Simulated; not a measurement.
Results of a calculation; reference values are marked as such.
Tb, 65 electrons, occupied as [Xe] 4f9 6s1 6p1 (not the ground configuration). Code: a radial shooting solver on a logarithmic mesh with Libxc functionals. Model: scalar-relativistic Kohn-Sham, r2SCAN, spin-polarised, spherical densities, finite nucleus; open shells are filled with parallel spins first (spin-orbit coupling, left out, can overturn this in heavy ions); meta-GGA in the generalised Kohn-Sham scheme; Fermi nuclear charge, rms radius 5.06 fm.

Radial electron density D(r) = 4 pi r^2 rho(r):

r (bohr)  D(r) (e/bohr)  spin D(r)
0.002045          13.53   0.000608
0.0024            17.12   0.000765
0.002817          21.49   0.000953
0.003332          27.00    0.00119
0.00391           33.18    0.00144
0.004588          40.25    0.00172
0.005385          48.09    0.00202
0.00637           56.87    0.00232
0.007475          65.32    0.00257
0.008772          73.27    0.00276
0.01038           80.28    0.00283
0.01218           84.91    0.00276
0.01429           86.95    0.00255
0.01677           86.24    0.00225
0.01984           83.13    0.00198
0.02328           79.36    0.00196
0.02732           76.93    0.00244
0.03232           78.25    0.00363
0.03792           84.59    0.00529
0.0445            95.20    0.00683
0.05222           106.9    0.00709
0.06178           114.9    0.00479
0.0725            114.4   0.000509
0.08508           105.7   -0.00171
0.1006            93.35    0.00956
0.1181            86.85     0.0526
0.1386            90.07      0.156
0.1626            98.92      0.357
0.1924            102.2      0.725
0.2258            91.07       1.28
0.2649            69.28       2.08
0.3134            49.23       3.18
0.3678            43.56       4.36
0.4316            48.56       5.41
0.5065            52.63       6.00
0.5992            47.43       5.97
0.7031            35.71       5.41
0.8251            24.23       4.57
0.9761            16.67       3.55
1.145             13.03       2.54
1.344             10.47       1.60
1.577             7.715      0.852
1.866             4.795      0.385
2.19              2.633      0.243
2.57              1.357      0.293
3.04             0.7891      0.415
3.567            0.6227      0.501
4.186            0.5440      0.505
4.912            0.4371      0.423
5.811            0.2946      0.289
6.819            0.1684      0.166
8.003           0.07862     0.0779
9.467           0.02770     0.0275
11.11          0.008057    0.00799
13.04          0.001807    0.00179
15.3          0.0003029   0.000300

D(r) has 4 maxima, at r = 0.0149, 0.0664, 0.185, 0.507 bohr, and minima at 0.0284, 0.121, 0.362 bohr, inside which lie 1.93, 11.11, 29.38 electrons.

Time and hardware: the run behind this needed 0.59 s (wall time) on one thread (processor not recorded).
